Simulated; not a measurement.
Reactions of GaI₃ (`[I][Ga]([I])[I]`).

Gas-phase electronic energies from the program, PBE0-D4/def2-TZVP geometries. CCSD(T)/CBS adds triple-zeta CCSD(T) − MP2 to the extrapolated MP2 energy (def2 sets, frozen cores). This one scheme is used for every species, atoms too. DFT in def2-TZVPP. Open shells (•) are unrestricted, without spin–orbit coupling. Spin–orbit coupling would lower the free atoms: clearly for Ga; strongly for I. Elements past krypton have def2 core potentials. Bonds to Ga, I are less sure, by a few kJ/mol each and by 10 to 20 or more in all where they break to atoms, as the def2 sets lack core-valence functions. Scalar relativity is left out up to krypton.

| reaction | ωB97X-V (kcal/mol) | MP2/CBS(def2) (kcal/mol) |
| --- | --- | --- |
| `[I][Ga]([I])[I]` + H₂ → `[I][GaH][I]` + HI | 24.6 | 31.0 |
| `[I][Ga]([I])[I]` + `O=C1C=CC(=O)O1` → `[I][GaH][I]` + `O=C1C=C(I)C(=O)O1` | 42.7 | 43.6 |
| `[I][Ga]([I])[I]` + `C=CC` → `[I][GaH][I]` + `C=C(C)I` | 39.4 | 40.1 |
| `[I][Ga]([I])[I]` → Ga• + 3 I• | 193.3 | 218.0 |

(1) Give the CCSD(T)/CBS values in the same order. (An estimate is asked.)

Largest T1 diagnostic: 0.017, for `O=C1C=CC(=O)O1`.

Answers

(1) The program gave: 27.0, 43.1, 39.5, 201.8 kcal/mol.

Wall-clock times of runs on species here: PBE0-D4/def2-TZVP vibrational analysis (7 runs), 0.15 s to 2.5 min each. They ran on 2 to 4 threads of various Arm Neoverse and Intel Xeon processors (where recorded), plus one NVIDIA H100 GPU for one of the runs. Some shared hosts and GPUs; development build.
